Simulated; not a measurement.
Someone meant to run HF/STO-3G on C6H14AlO2, charge +1, singlet, geometry from GFN2-xTB (such geometries of metal compounds can be far from the true shape).

Input for the program:
Input:
```yaml
crystal:
  periodic: [false, false, false]
  atoms:
    - {symbol: Al, position_ang: [0.03802269, 0.55687687, 0.13647508]}
    - {symbol: O, position_ang: [-0.11812990, 0.29306210, 1.73920893]}
    - {symbol: C, position_ang: [-1.02107405, -0.48788119, 2.52669907]}
    - {symbol: C, position_ang: [-0.86168865, -1.95091007, 2.16960199]}
    - {symbol: C, position_ang: [-2.43139046, 0.01880675, 2.30475659]}
    - {symbol: H, position_ang: [-0.69928047, -0.30412560, 3.55921822]}
    - {symbol: H, position_ang: [-1.08283585, -2.07012341, 1.10157217]}
    - {symbol: H, position_ang: [-1.54682782, -2.57229217, 2.73983995]}
    - {symbol: H, position_ang: [0.15630544, -2.28416372, 2.35669519]}
    - {symbol: H, position_ang: [-2.51932207, 1.05857236, 2.61241351]}
    - {symbol: H, position_ang: [-2.65250310, -0.04771045, 1.23016660]}
    - {symbol: H, position_ang: [-3.15828903, -0.57730232, 2.85006801]}
    - {symbol: O, position_ang: [0.20934911, 1.04292611, -1.41179525]}
    - {symbol: C, position_ang: [1.02897787, 0.60363973, -2.49832986]}
    - {symbol: C, position_ang: [0.67212191, -0.82546728, -2.85001511]}
    - {symbol: C, position_ang: [2.48495359, 0.76567404, -2.11250210]}
    - {symbol: H, position_ang: [0.76602410, 1.28164678, -3.31965488]}
    - {symbol: H, position_ang: [0.84247241, -1.45021770, -1.96431019]}
    - {symbol: H, position_ang: [1.28948902, -1.19666849, -3.66350773]}
    - {symbol: H, position_ang: [-0.37381853, -0.90151325, -3.13741630]}
    - {symbol: H, position_ang: [2.71514149, 1.80938106, -1.90955763]}
    - {symbol: H, position_ang: [2.66182224, 0.18419763, -1.19671738]}
    - {symbol: H, position_ang: [3.14617235, 0.39984245, -2.89355851]}
basis:
  gaussian:
    orbitals: STO-3G
hamiltonian:
  xc: hf
total_charge: 2
```

It wrote (shortened):

```
Functional definition: HF
873 factors; integrals over basis functions are off by at most 6.1e-5 eV
mean field evaluation 1: about -16830.9700 eV, gradient 3.6e1 eV
mean field evaluation 2: about -16831.4534 eV, gradient 3.6e1 eV
mean field evaluation 4: about -16837.1317 eV, gradient 3.8e0 eV
mean field evaluation 8: about -16837.4279 eV, gradient 8.4e-2 eV
mean field evaluation 16: about -16837.4255 eV, gradient 1.1e-2 eV
mean field evaluation 32: about -16836.9507 eV, gradient 2.0e-1 eV
mean field evaluation 64: about -16838.5206 eV, gradient 1.1e0 eV
mean field evaluation 96: about -16837.4252 eV, gradient 1.1e-1 eV
mean field -16838.71456168 eV, -618.8113464511 hartree, gradient 1.9e-5 eV, S^2 0.750000; 4 other end points of the search recorded, 0 dependent functions left out
reference -16838.71456168 eV, -618.8113464511 hartree; 39, 38 occupied and 24, 25 virtual orbitals, 873 factors
Total energy: -16838.71456168 eV, -618.8113464511 hartree
```

Q: Diagnose this run.

A: The charge was typed as 2. The run ends without an error, but with the wrong result: -618.81135 Eh against -619.24026 Eh for the correct input (269.1 kcal/mol). Signs: <S^2> 0.75 in place of 0.00. Mend: total_charge 1.
```diff
   xc: hf
-total_charge: 2
+total_charge: 1
```
